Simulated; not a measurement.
Species: Md XXXV. Configuration: [Kr] 4d10 4f14 5s2 5p5 (the NIST ground configuration).

Calculated with a radial shooting solver on a logarithmic mesh with Libxc functionals: scalar-relativistic Kohn-Sham, SCAN, spin-polarised, spherical densities, finite nucleus; open shells are filled with parallel spins first (spin-orbit coupling, left out, can overturn this in heavy ions); meta-GGA in the generalised Kohn-Sham scheme; Fermi nuclear charge, rms radius 5.89 fm (estimated from 0.836 A^(1/3) + 0.57 fm).

Energy parts (eV):
part                       energy
total                  -954743.37
kinetic                1176377.38
electron-nucleus      -2391266.61
Hartree                 274241.82
exchange-correlation    -14095.95

Orbitals (lengths in bohr, moments of r in powers of bohr; <r^-3> diverges for s and p1/2; r(max) is where P^2 peaks; r(90%) holds 90 % of the orbital's charge):
| orbital | occ. | eigenvalue (eV) | r(max) | r(90%) | <r^-3> | <1/r> |
|---|---|---|---|---|---|---|
| 1s up | 1 | -147442.2 | 0.006773 | 0.0221 | - | 146.7 |
| 1s down | 1 | -147441.8 | 0.006773 | 0.0221 | - | 146.7 |
| 2s up | 1 | -29519.86 | 0.04151 | 0.0777 | - | 34.70 |
| 2s down | 1 | -29519.56 | 0.04151 | 0.0777 | - | 34.70 |
| 2p up | 3 | -23826.66 | 0.03658 | 0.0779 | 71530 | 27.28 |
| 2p down | 3 | -23826.23 | 0.03658 | 0.0779 | 71530 | 27.28 |
| 3s up | 1 | -8466.039 | 0.1182 | 0.188 | - | 12.67 |
| 3s down | 1 | -8465.654 | 0.1182 | 0.188 | - | 12.67 |
| 3p up | 3 | -6912.176 | 0.1234 | 0.201 | 18090 | 10.63 |
| 3p down | 3 | -6911.771 | 0.1234 | 0.201 | 18090 | 10.63 |
| 3d up | 5 | -5755.278 | 0.1015 | 0.190 | 1824 | 9.728 |
| 3d down | 5 | -5754.840 | 0.1015 | 0.190 | 1824 | 9.728 |
| 4s up | 1 | -3018.857 | 0.2616 | 0.389 | - | 5.587 |
| 4s down | 1 | -3018.404 | 0.2616 | 0.389 | - | 5.585 |
| 4p up | 3 | -2506.714 | 0.2835 | 0.427 | 5103 | 4.802 |
| 4p down | 3 | -2506.411 | 0.2835 | 0.427 | 5099 | 4.801 |
| 4d up | 5 | -2060.152 | 0.2851 | 0.448 | 483.2 | 4.346 |
| 4d down | 5 | -2059.720 | 0.2852 | 0.448 | 483.1 | 4.346 |
| 4f up | 7 | -1617.708 | 0.2421 | 0.443 | 113.6 | 4.023 |
| 4f down | 7 | -1617.152 | 0.2421 | 0.442 | 113.6 | 4.024 |
| 5s up | 1 | -1408.038 | 0.5163 | 0.729 | - | 2.759 |
| 5s down | 1 | -1403.986 | 0.5151 | 0.728 | - | 2.768 |
| 5p up | 3 | -1221.847 | 0.5678 | 0.799 | 1649 | 2.438 |
| 5p down | 2 | -1217.744 | 0.5671 | 0.799 | 1652 | 2.439 |

The highest occupied level is 5p down at -1217.7 eV. Spin moment in Bohr magnetons: 1. Summed over all electrons, <r^2> = 5.996 bohr^2, which gives a Langevin (diamagnetic) susceptibility term of -4.75 x 10^-6 cm^3/mol. The spin density at the nucleus is -76.6 e/bohr^3 (1s -16.2, 2s 8.5, 3s 28.4, 4s 56.8, 5s -154.2).

The calculation behind this needed 0.26 s of wall time on one thread (processor not recorded).
